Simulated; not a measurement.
`C[SiH](N)CN` and `C[SiH](N)[GaH2]` differ in one atom or group.

PBE0-D4/def2-TZVP geometries, multiplicity 1. Each molecule was computed in one conformer, which needn't be the lowest.

Scalar relativity is left out up to krypton.

| property | `C[SiH](N)CN` |
| --- | --- |
| HOMO energy (PBE0/def2-TZVPP) / eV | -6.60 |
| HOMO–LUMO gap (ωB97M-V/def2-TZVPP) / eV | 11.14 |
| HOMO–LUMO gap (PBE/def2-TZVPP) / eV | 5.06 |
| HOMO energy (ωB97M-V/def2-TZVPP) / eV | -9.00 |
| LUMO energy (PBE0/def2-TZVPP) / eV | 0.75 |
| size of the dipole moment (PBE/def2-TZVPP) / D | 1.41 |

Problem. Give the same properties after the change, and the shifts. (Estimate.)

Solution. Computed: 
```json
{"property": "HOMO energy (PBE0/def2-TZVPP) / eV", "`C[SiH](N)[GaH2]`": "-6.91", "shift": "-0.31"}
{"property": "HOMO–LUMO gap (ωB97M-V/def2-TZVPP) / eV", "`C[SiH](N)[GaH2]`": "8.84", "shift": "-2.30"}
{"property": "HOMO–LUMO gap (PBE/def2-TZVPP) / eV", "`C[SiH](N)[GaH2]`": "3.05", "shift": "-2.01"}
{"property": "HOMO energy (ωB97M-V/def2-TZVPP) / eV", "`C[SiH](N)[GaH2]`": "-9.01", "shift": "-0.01"}
{"property": "LUMO energy (PBE0/def2-TZVPP) / eV", "`C[SiH](N)[GaH2]`": "-1.87", "shift": "-2.62"}
{"property": "size of the dipole moment (PBE/def2-TZVPP) / D", "`C[SiH](N)[GaH2]`": "1.44", "shift": "0.03"}
```

With PBE0 the HOMO falls by 0.31 eV and the LUMO falls by 2.62 eV, so the gap narrows by about 2.31 eV. PBE moves the HOMO by -0.59 eV and ωB97M-V by -0.01 eV. Dipoles are sizes alone; their direction can turn.

Positive LUMOs are unbound, so they and the gaps depend on the basis.

Wall times of runs on species here (12 to 15 atoms): PBE0-D4/def2-TZVPP single point (2 runs), 4.2 to 4.3 s each; B97M-V/def2-TZVPP single point, 11 s; wB97M-V/def2-TZVPP single point (2 runs), 16 to 17 s each; PBE0-D4/def2-TZVP relaxation (2 runs), 49 to 64 s each; PBE0-D4/def2-TZVP vibrational analysis, 2.8 min. They ran on 4 threads of Arm Neoverse V1. The hosts were shared, so the times are rough. The program was a development build.
